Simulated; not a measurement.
Reactions of `COB(C)Br`.

Gas-phase electronic energies from the program, PBE0-D4/def2-TZVP geometries. CBS: MP2 limit from def2 TZ/QZ plus the TZ coupled-cluster correction, frozen cores. This one scheme is used for every species. Functionals use def2-TZVPP. Triplets are unrestricted, without spin–orbit coupling. def2 core potentials past Kr. For Br, Ge, Sn outer-core shells are correlated without core-valence functions, which leaves a few kJ/mol of doubt a bond. Scalar relativity is left out up to krypton. Each species was taken in one conformer, which may not be the lowest.

```tsv
reaction	CCSD(T)/CBS(def2) (kJ/mol)
`COB(C)Br` + `[OH][GeH2][SH]` → `C[O][GeH2][SH]` + `COBBr`	?
`COB(C)Br` + NH₃ → `COB(C)N` + HBr	-10
`COB(C)Br` → `COBBr` + `[CH2]` (triplet)	492
`COB(C)Br` + HBr → `COB(Br)Br` + CH₄	-62
`COB(C)Br` + H₂O → `CB(O)Br` + CH₃OH	?
`COB(C)Br` + H₂S → `COB(S)Br` + CH₄	-55
`COB(C)Br` + `C[O][Sn][OH]` → `C[O][Sn][O]C` + `CB(O)Br`	?
`COB(C)Br` + H₂ → `CBOC` + HBr	71
`COB(C)Br` + `[AlH3]` → `CO[B](C)[AlH2]` + HBr	134
`COB(C)Br` + `BBN` → `BB(C)OC` + `NBBr`	13
```

Fill in the missing values. (An estimate is asked.)

Computed: `COB(C)Br` + `[OH][GeH2][SH]` → `C[O][GeH2][SH]` + `COBBr`: +110.3 kJ/mol; `COB(C)Br` + H₂O → `CB(O)Br` + CH₃OH: +7.9 kJ/mol; `COB(C)Br` + `C[O][Sn][OH]` → `C[O][Sn][O]C` + `CB(O)Br`: +11.5 kJ/mol.

Largest T1 diagnostic: 0.017, for `C[O][Sn][OH]`.

Wall times of runs on species here (2 to 13 atoms): PBE0-D4/def2-TZVPP single point (24 runs), 0.05 to 12 s each; PBE0-D4/def2-TZVP vibrational analysis (20 runs), 0.15 s to 5.1 min each. They ran on 2 to 4 threads of various AMD EPYC and Arm Neoverse processors (where recorded). Some hosts were shared, so the times are rough. The program was a development build.
